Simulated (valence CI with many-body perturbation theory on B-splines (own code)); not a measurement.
Energy levels of Mt6+

Computed by configuration interaction combined with many-body perturbation theory (CI+MBPT): three valence electrons over a frozen Dirac-Fock core [Rn] 5f14, a basis of 9 s, 9 p, 10 d, 8 f, 5 g, 3 h, 1 i functions for each j, with the one-electron correlation potential Σ1 (screened to all orders), the two-electron term Σ2, the three-electron term Σ3, Breit, model QED; selected single and double excitations, second order for the rest, scaled by the run's own slope (own B-spline code, finite nucleus).

No measured levels were compared; by estimate terms of the open shell hold to 2 to 4 % of their energy, and close levels can change places; different configurations can be misplaced against each other by 1,000 to 8,000 cm⁻¹. Core correlation moves these levels by up to 18000 cm⁻¹, and in measured spectra 5 to 20 % of such shifts remained as error; rates that hang on mixing are uncertain with them. The start configuration was taken from a lighter ion of the sequence.

Levels 46 to 66 of 66, with energies above the lowest level, (6d3/2^3) J=3/2. "Leading %" is the weight of the configuration and term that name the level; weights of strongly mixed levels are sums over their largest components and can fall short. In the jj column 3d3/2^4 stands for four electrons in 3d with j = 3/2.

```csv
No.,Configuration,Term,J,E (cm⁻¹),Leading %,Leading jj,Second component,g
46,6d2 7p,2D°,5/2,185980,26,6d3/2 6d5/2 7p1/2 (94 %),20 % 6d2 7p 2F°,1.110
47,6d2 7p,2F°,7/2,188900,37,6d3/2 6d5/2 7p1/2 (88 %),26 % 6d2 7p 4D°,1.164
48,6d2 7p,4D°,3/2,189930,40,6d3/2 6d5/2 7p1/2 (95 %),22 % 6d2 7p 2P°,1.313
49,6d2 7p,2F°,7/2,208070,32,6d5/2^2 7p1/2 (89 %),26 % 6d2 7p 4D°,1.166
50,6d2 7p,2H°,9/2,210220,30,6d5/2^2 7p1/2 (91 %),25 % 6d2 7p 4G°,1.098
51,6d2 7p,2D°,3/2,211550,26,6d5/2^2 7p1/2 (80 %),20 % 6d2 7p 4S°,1.339
52,6d2 7p,2D°,5/2,212180,28,6d5/2^2 7p1/2 (75 %),21 % 6d2 7p 4D°,1.102
53,6d2 7p,4F°,3/2,215400,34,6d3/2^2 7p3/2 (84 %),23 % 6d2 7p 4D°,0.907
54,6d2 7p,4D°,1/2,216560,65,6d3/2^2 7p3/2 (90 %),22 % 6d2 7p 2P°,0.237
55,6d2 7p,2F°,5/2,216810,43,6d3/2^2 7p3/2 (79 %),29 % 6d2 7p 4F°,0.981
56,6d2 7p,2G°,7/2,217860,39,6d3/2^2 7p3/2 (95 %),23 % 6d2 7p 4G°,1.027
57,6d 7s 7p,4F°,3/2,221400,68,6d3/2 7s 7p1/2 (86 %),12 % 6d 7s 7p 2D°,0.546
58,6d 7s 7p,4D°,1/2,229190,30,6d3/2 7s 7p1/2 (46 %),28 % 6d2 7p 2P°,0.486
59,6d 7s 7p,4F°,5/2,229570,44,6d3/2 7s 7p1/2 (76 %),15 % 6d 7s 7p 2F°,1.054
60,6d 7s 7p,4D°,3/2,230790,21,6d3/2 7s 7p1/2 (53 %),10 % 6d2 7p 2D°,1.283
61,6d2 7p,2P°,1/2,234610,43,6d5/2^2 7p1/2 (47 %),26 % 6d 7s 7p 4D°,0.490
62,6d2 7p,4P°,3/2,236550,17,6d3/2^2 7p3/2 (52 %),16 % 6d2 7p 4D°,1.313
63,6d2 7p,4G°,9/2,239560,59,6d3/2 6d5/2 7p3/2 (98 %),20 % 6d2 7p 2G°,1.183
64,6d2 7p,4F°,7/2,240210,46,6d3/2 6d5/2 7p3/2 (95 %),20 % 6d2 7p 2G°,1.139
65,6d2 7p,4D°,5/2,240770,39,6d3/2 6d5/2 7p3/2 (95 %),39 % 6d2 7p 2F°,1.089
66,6d2 7p,4D°,3/2,242790,39,6d3/2 6d5/2 7p3/2 (84 %),29 % 6d2 7p 2D°,1.120
```

The calculation behind this needed 2.9 min (wall time) on one thread of Intel Xeon at 2.3 GHz. The host was shared, so the time is rough.
